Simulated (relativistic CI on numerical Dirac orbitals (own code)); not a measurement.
## Calculated levels, Es⁹⁰⁺

These numbers are calculated, not measured: Dirac-Coulomb-Breit CI, orbitals from a KLI potential per configuration, model QED (radiative potential, 1s self-energy scaled to tabulated hydrogen-like ionisation energies), unscaled Slater integrals (own radial code, finite nucleus).

Configuration list (outside the closed core 1s2): 2s2 2p5, 2s 2p6, 2s2 2p4 3s, 2s2 2p4 3p, 2s2 2p4 3d, 2p6 3s, 2p6 3p, 2p6 3d, 2s 2p5 3s, 2s 2p5 3p, 2s 2p5 3d, 2s2 2p4 4s, 2s2 2p4 4p, 2s2 2p4 4d, 2s2 2p4 4f, 2s2 2p3 3s2, 2s2 2p3 3s 3p, 2s2 2p4 5s, 2s2 2p3 3s 3d, 2s2 2p4 5p, 2s2 2p3 3p2, 2s2 2p4 5d, 2s2 2p4 5f, 2s2 2p4 5g, 2s2 2p3 3p 3d, 2s 2p5 4s, 2s 2p4 3s2, 2s2 2p3 3d2, 2s 2p5 4p, 2s 2p5 4d, 2s 2p5 4f, 2s 2p4 3s 3p, 2s 2p4 3s 3d, 2s 2p4 3p2, 2s 2p4 3p 3d, 2s 2p5 5s. Levels of other configurations are missing.

The lowest level is 2s2 2p5 2P°_3/2, with 100 % of that term; Hund's rules for 2s2 2p5 give 2P° with J = 3/2, in agreement.

| No. | Configuration | Term | J | E (eV) | % | Next component (%) | Lifetime (s) | jj configuration (%) |
| --- | --- | --- | --- | --- | --- | --- | --- | --- |
| 1 | 2s2 2p5 | 2P° | 3/2 | 0.0 | 100 |  |  | 2p3/2^3 (100) |
| 2 | 2s2 2p5 | 2P° | 1/2 | 5667.8 | 100 |  | 6.48e-13 | 2p1/2 2p3/2^4 (100) |
| 3 | 2s 2p6 | 2S | 1/2 | 6446.2 | 100 |  | 2.29e-15 | 2s (100) |
| 4 | 2s2 2p4 3s | 4P | 5/2 | 14959.0 | 67 | 33 2D | 5.54e-15 | 2p3/2^2 3s (100) |
| 5 | 2s2 2p4 3s | 2P | 3/2 | 14976.2 | 56 | 33 2D | 9.28e-16 | 2p3/2^2 3s (100) |
| 6 | 2s2 2p4 3s | 2S | 1/2 | 15062.3 | 66 | 23 4P | 1.85e-15 | 2p3/2^2 3s (100) |
| 7 | 2s2 2p4 3p | 2D° | 5/2 | 15182.6 | 37 | 26 4D° | 1.01e-13 | 2p3/2^2 3p1/2 (100) |
| 8 | 2s2 2p4 3p | 4P° | 3/2 | 15183.4 | 30 | 26 2P° | 2.46e-13 | 2p3/2^2 3p1/2 (100) |
| 9 | 2s2 2p4 3p | 2P° | 1/2 | 15279.2 | 74 | 19 4D° | 1.27e-13 | 2p3/2^2 3p1/2 (100) |
| 10 | 2s2 2p4 3p | 4D° | 7/2 | 16802.1 | 67 | 33 2F° | 2.77e-14 | 2p3/2^2 3p3/2 (100) |
| 11 | 2s2 2p4 3p | 2D° | 5/2 | 16803.1 | 52 | 39 4P° | 2.78e-14 | 2p3/2^2 3p3/2 (100) |
| 12 | 2s2 2p4 3p | 2P° | 1/2 | 16804.7 | 51 | 37 2S° | 2.81e-14 | 2p3/2^2 3p3/2 (100) |
| 13 | 2s2 2p4 3p | 2P° | 3/2 | 16879.3 | 49 | 28 2D° | 2.15e-14 | 2p3/2^2 3p3/2 (100) |
| 14 | 2s2 2p4 3p | 2P° | 3/2 | 16920.6 | 71 | 12 4D° | 2.80e-14 | 2p3/2^2 3p3/2 (100) |
| 15 | 2s2 2p4 3d | 2F | 7/2 | 17012.6 | 39 | 29 2G | 4.32e-14 | 2p3/2^2 3d3/2 (100) |
| 16 | 2s2 2p4 3d | 4D | 3/2 | 17015.6 | 31 | 31 2D | 7.46e-15 | 2p3/2^2 3d3/2 (100) |
| 17 | 2s2 2p4 3d | 4D | 5/2 | 17015.9 | 31 | 29 2F | 1.96e-15 | 2p3/2^2 3d3/2 (100) |
| 18 | 2s2 2p4 3d | 4P | 1/2 | 17022.4 | 53 | 24 2P | 6.84e-16 | 2p3/2^2 3d3/2 (100) |
| 19 | 2s2 2p4 3d | 2D | 3/2 | 17113.6 | 70 | 17 4F | 4.50e-15 | 2p3/2^2 3d3/2 (100) |
| 20 | 2s2 2p4 3d | 4F | 9/2 | 17350.6 | 67 | 33 2G | 1.23e-12 | 2p3/2^2 3d5/2 (100) |
| 21 | 2s2 2p4 3d | 2F | 7/2 | 17351.3 | 50 | 40 4D | 4.68e-13 | 2p3/2^2 3d5/2 (100) |
| 22 | 2s2 2p4 3d | 2P | 1/2 | 17372.8 | 65 | 21 2S | 4.00e-16 | 2p3/2^2 3d5/2 (100) |
| 23 | 2s2 2p4 3d | 2D | 5/2 | 17406.1 | 53 | 20 4P | 1.68e-16 | 2p3/2^2 3d5/2 (100) |
| 24 | 2s2 2p4 3d | 2P | 3/2 | 17407.1 | 47 | 32 2D | 1.49e-16 | 2p3/2^2 3d5/2 (100) |
| 25 | 2s2 2p4 3d | 2D | 5/2 | 17467.6 | 70 | 10 4D | 3.14e-16 | 2p3/2^2 3d5/2 (100) |
| 26 | 2s2 2p4 3s | 4P | 3/2 | 20660.3 | 88 | 10 2P | 1.16e-14 | 2p1/2 2p3/2^3 3s (100) |
| 27 | 2s2 2p4 3s | 2P | 1/2 | 20674.9 | 67 | 33 4P | 1.09e-15 | 2p1/2 2p3/2^3 3s (100) |
| 28 | 2s2 2p4 3s | 2D | 5/2 | 20676.5 | 67 | 33 4P | 5.54e-15 | 2p1/2 2p3/2^3 3s (100) |
| 29 | 2s2 2p4 3s | 2D | 3/2 | 20688.3 | 65 | 34 2P | 1.23e-15 | 2p1/2 2p3/2^3 3s (100) |
| 30 | 2s2 2p4 3p | 4P° | 1/2 | 20871.7 | 50 | 28 4D° | 3.49e-13 | 2p1/2 2p3/2^3 3p1/2 (100) |
| 31 | 2s2 2p4 3p | 4D° | 3/2 | 20876.5 | 53 | 23 2D° | 2.02e-13 | 2p1/2 2p3/2^3 3p1/2 (100) |
| 32 | 2s2 2p4 3p | 2F° | 5/2 | 20886.2 | 52 | 30 2D° | 1.52e-13 | 2p1/2 2p3/2^3 3p1/2 (100) |
| 33 | 2s2 2p4 3p | 2P° | 3/2 | 20968.3 | 45 | 24 2D° | 1.02e-13 | 2p1/2 2p3/2^3 3p1/2 (99) |
| 34 | 2s 2p5 3s | 4P° | 5/2 | 21327.1 | 100 |  | 4.60e-15 | 2s 2p3/2^3 3s (100) |
| 35 | 2s 2p5 3s | 2P° | 3/2 | 21372.6 | 72 | 28 4P° | 1.06e-15 | 2s 2p3/2^3 3s (100) |
| 36 | 2s 2p5 3s | 2P° | 1/2 | 21473.5 | 88 | 12 4P° | 7.90e-16 | 2s 2p3/2^3 3s (100) |
| 37 | 2s 2p5 3s | 2P° | 3/2 | 21490.8 | 82 | 18 4P° | 2.03e-15 | 2s 2p3/2^3 3s (100) |
| 38 | 2s 2p5 3p | 2D | 5/2 | 21555.5 | 44 | 39 4D | 4.76e-16 | 2s 2p3/2^3 3p1/2 (100) |
| 39 | 2s 2p5 3p | 4P | 3/2 | 21558.2 | 44 | 29 4S | 1.04e-15 | 2s 2p3/2^3 3p1/2 (100) |
| 40 | 2s 2p5 3p | 2P | 1/2 | 21689.0 | 43 | 30 2S | 4.07e-16 | 2s 2p3/2^3 3p1/2 (100) |
| 41 | 2s 2p5 3p | 2D | 3/2 | 21689.5 | 59 | 20 4D | 5.80e-16 | 2s 2p3/2^3 3p1/2 (100) |
| 42 | 2s2 2p4 4s | 4P | 5/2 | 21950.2 | 67 | 33 2D | 2.52e-15 | 2p3/2^2 4s (100) |
| 43 | 2s2 2p4 4s | 2P | 3/2 | 21956.6 | 56 | 33 2D | 1.51e-15 | 2p3/2^2 4s (100) |
| 44 | 2s2 2p4 4p | 2D° | 5/2 | 22040.6 | 37 | 26 4D° | 2.46e-15 | 2p3/2^2 4p1/2 (100) |
| 45 | 2s2 2p4 4p | 4P° | 3/2 | 22041.3 | 30 | 26 2P° | 2.55e-15 | 2p3/2^2 4p1/2 (100) |
| 46 | 2s2 2p4 4s | 2S | 1/2 | 22050.7 | 66 | 23 4P | 1.97e-15 | 2p3/2^2 4s (100) |
| 47 | 2s2 2p4 4p | 2P° | 1/2 | 22138.8 | 74 | 19 4D° | 2.49e-15 | 2p3/2^2 4p1/2 (100) |
| 48 | 2s2 2p4 3p | 4D° | 5/2 | 22503.2 | 54 | 33 4P° | 2.62e-14 | 2p1/2 2p3/2^3 3p3/2 (100) |
| 49 | 2s2 2p4 3p | 2P° | 1/2 | 22508.6 | 38 | 28 4P° | 2.52e-14 | 2p1/2 2p3/2^3 3p3/2 (100) |
| 50 | 2s2 2p4 3p | 2D° | 3/2 | 22510.9 | 54 | 21 4P° | 2.33e-14 | 2p1/2 2p3/2^3 3p3/2 (100) |
| 51 | 2s2 2p4 3p | 2F° | 7/2 | 22515.9 | 67 | 33 4D° | 2.40e-14 | 2p1/2 2p3/2^3 3p3/2 (100) |
| 52 | 2s2 2p4 3p | 2P° | 3/2 | 22530.5 | 34 | 31 4S° | 2.37e-14 | 2p1/2 2p3/2^3 3p3/2 (100) |
| 53 | 2s2 2p4 3p | 2D° | 5/2 | 22536.5 | 69 | 14 2F° | 2.13e-14 | 2p1/2 2p3/2^3 3p3/2 (100) |
| 54 | 2s2 2p4 3p | 2P° | 1/2 | 22622.2 | 87 | 9 4D° | 2.18e-14 | 2p1/2 2p3/2^3 3p3/2 (100) |
| 55 | 2s2 2p4 4p | 4D° | 7/2 | 22706.0 | 67 | 33 2F° | 6.68e-15 | 2p3/2^2 4p3/2 (100) |
| 56 | 2s2 2p4 4p | 2D° | 5/2 | 22706.8 | 52 | 39 4P° | 6.78e-15 | 2p3/2^2 4p3/2 (100) |
| 57 | 2s2 2p4 4p | 2P° | 1/2 | 22708.1 | 51 | 37 2S° | 6.91e-15 | 2p3/2^2 4p3/2 (100) |
| 58 | 2s2 2p4 3d | 4D | 1/2 | 22708.8 | 81 | 16 2P | 3.81e-15 | 2p1/2 2p3/2^3 3d3/2 (100) |
| 59 | 2s2 2p4 3d | 4F | 3/2 | 22722.6 | 38 | 29 4D | 1.96e-15 | 2p1/2 2p3/2^3 3d3/2 (99) |
| 60 | 2s2 2p4 3d | 4F | 5/2 | 22725.8 | 57 | 21 2F | 5.94e-16 | 2p1/2 2p3/2^3 3d3/2 (100) |
| 61 | 2s2 2p4 3d | 2G | 7/2 | 22726.5 | 60 | 24 2F | 4.05e-14 | 2p1/2 2p3/2^3 3d3/2 (100) |
| 62 | 2s2 2p4 4p | 2P° | 3/2 | 22734.8 | 52 | 25 2D° | 6.65e-15 | 2p3/2^2 4p3/2 (100) |
| 63 | 2s2 2p4 3d | 2P | 1/2 | 22753.0 | 36 | 35 4P | 1.44e-16 | 2p1/2 2p3/2^3 3d3/2 (99) |
| 64 | 2s2 2p4 3d | 2F | 5/2 | 22754.1 | 48 | 30 2D | 2.36e-16 | 2p1/2 2p3/2^3 3d3/2 (99) |
| 65 | 2s2 2p4 3d | 2D | 3/2 | 22762.2 | 36 | 31 2P | 1.64e-16 | 2p1/2 2p3/2^3 3d3/2 (99) |
| 66 | 2s2 2p4 4d | 2F | 7/2 | 22785.5 | 39 | 29 2G | 2.37e-15 | 2p3/2^2 4d3/2 (100) |
| 67 | 2s2 2p4 4d | 4D | 5/2 | 22786.9 | 30 | 29 2F | 2.05e-15 | 2p3/2^2 4d3/2 (99) |
| 68 | 2s2 2p4 4d | 4D | 3/2 | 22787.4 | 29 | 28 2D | 2.32e-15 | 2p3/2^2 4d3/2 (100) |
| 69 | 2s2 2p4 4d | 4P | 1/2 | 22789.2 | 54 | 23 2P | 1.40e-15 | 2p3/2^2 4d3/2 (100) |
| 70 | 2s2 2p4 4p | 2P° | 3/2 | 22810.4 | 69 | 10 4D° | 6.73e-15 | 2p3/2^2 4p3/2 (100) |

Energies count from the lowest computed level; ° marks odd parity; lifetimes are radiative, by E1, M1, E2, M2 decay to levels of this space only. Filled j subshells are mostly left out of the jj labels.

The mean weight of the leading LS term, summed over parents, in these 70 levels is 58 %, and that of the leading jj configuration (from the same eigenvectors) 100 %, so jj coupling describes them better and the LS labels are nominal.

At this charge energies of transitions that change n are usually good to better than 1 %, and those within a shell (Δn = 0) to a few per cent.

LS names give the leading component of a level, which can be under half, so a name can repeat, a term be missing and a line seem to break the LS rules.

Cost: the run behind this took 2.6 s of wall time on one thread (processor not recorded).
